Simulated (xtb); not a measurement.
xtb input (GFN1-xTB):

```bash
xtb mol.xyz --gfn 1 --sp --chrg 0 --uhf 0
```
mol.xyz:
```
4

Zr     0.03250275    -0.07029494    -0.15570590
O     -1.36755134    -1.07308822     0.15021540
F     -0.45315438     1.79110751    -0.44991661
F      1.52429891    -0.52482938     1.00841802
```

End of the output:

```
         :::::::::::::::::::::::::::::::::::::::::::::::::::::
         ::                     SUMMARY                     ::
         :::::::::::::::::::::::::::::::::::::::::::::::::::::
         :: total energy             -16.499614185268 Eh    ::
         :: gradient norm              0.060139853058 Eh/a0 ::
         :: HOMO-LUMO gap              3.381325899196 eV    ::
         ::.................................................::
         :: SCC energy               -16.546218912590 Eh    ::
         :: -> electrostatic           0.178120906402 Eh    ::
         :: repulsion energy           0.047291672308 Eh    ::
         :: dispersion energy         -0.000686944986 Eh    ::
         :: halogen bond corr.         0.000000000000 Eh    ::
         :: add. restraining           0.000000000000 Eh    ::
         :: total charge               0.000000000000 e     ::
         :::::::::::::::::::::::::::::::::::::::::::::::::::::

           -------------------------------------------------
          |                Property Printout                |
           -------------------------------------------------

    * Orbital Energies and Occupations

         #    Occupation            Energy/Eh            Energy/eV
      -------------------------------------------------------------
         1        2.0000           -0.8133756             -22.1331
         2        2.0000           -0.8122153             -22.1015
         3        2.0000           -0.7311422             -19.8954
         4        2.0000           -0.5208262             -14.1724
         5        2.0000           -0.5134097             -13.9706
         6        2.0000           -0.5093325             -13.8596
         7        2.0000           -0.5063343             -13.7781
         8        2.0000           -0.5033992             -13.6982
         9        2.0000           -0.5020051             -13.6603
        10        2.0000           -0.4846199             -13.1872
        11        2.0000           -0.4818444             -13.1117
        12        2.0000           -0.4812083             -13.0943 (HOMO)
        13                         -0.3569469              -9.7130 (LUMO)
        14                         -0.3513758              -9.5614
        15                         -0.3360257              -9.1437
Note: The following floating-point exceptions are signalling: IEEE_DENORMAL
normal termination of xtb
        16                         -0.2960395              -8.0556
        17                         -0.2878530              -7.8329
        18                         -0.1664145              -4.5284
        19                          0.0583061               1.5866
        20                          0.0714866               1.9452
        21                          0.3454696               9.4007
      -------------------------------------------------------------
                  HL-Gap            0.1242614 Eh            3.3813 eV
             Fermi-level           -0.4190776 Eh          -11.4037 eV

  Mulliken/CM5 charges         n(s)   n(p)   n(d)
     1Zr    1.48475  2.04332   0.403  1.039  1.073
     2O    -0.61040 -0.90904   1.640  4.971  0.000
     3F    -0.43718 -0.56714   1.760  5.678  0.000
     4F    -0.43718 -0.56714   1.760  5.678  0.000

Wiberg/Mayer (AO) data.
largest (>0.10) Wiberg bond orders for each atom

 ---------------------------------------------------------------------------
     #   Z sym  total        # sym  WBO       # sym  WBO       # sym  WBO
 ---------------------------------------------------------------------------
     1  40 Zr   4.125 --     2 O    2.214     4 F    0.955     3 F    0.955
     2   8 O    2.293 --     1 Zr   2.214
     3   9 F    1.013 --     1 Zr   0.955
     4   9 F    1.013 --     1 Zr   0.955
 ---------------------------------------------------------------------------

Topologies differ in total number of bonds
Writing topology from bond orders to xtbtopo.mol

 dipole moment from electron density (au)
     X       Y       Z
   1.6378   0.2780  -1.7794  total (Debye):    6.187

           -------------------------------------------------
          | TOTAL ENERGY              -16.499614185268 Eh   |
          | GRADIENT NORM               0.060139853058 Eh/α |
          | HOMO-LUMO GAP               3.381325899196 eV   |
           -------------------------------------------------

------------------------------------------------------------------------
------------------------------------------------------------------------
 total:
 SCF:
```
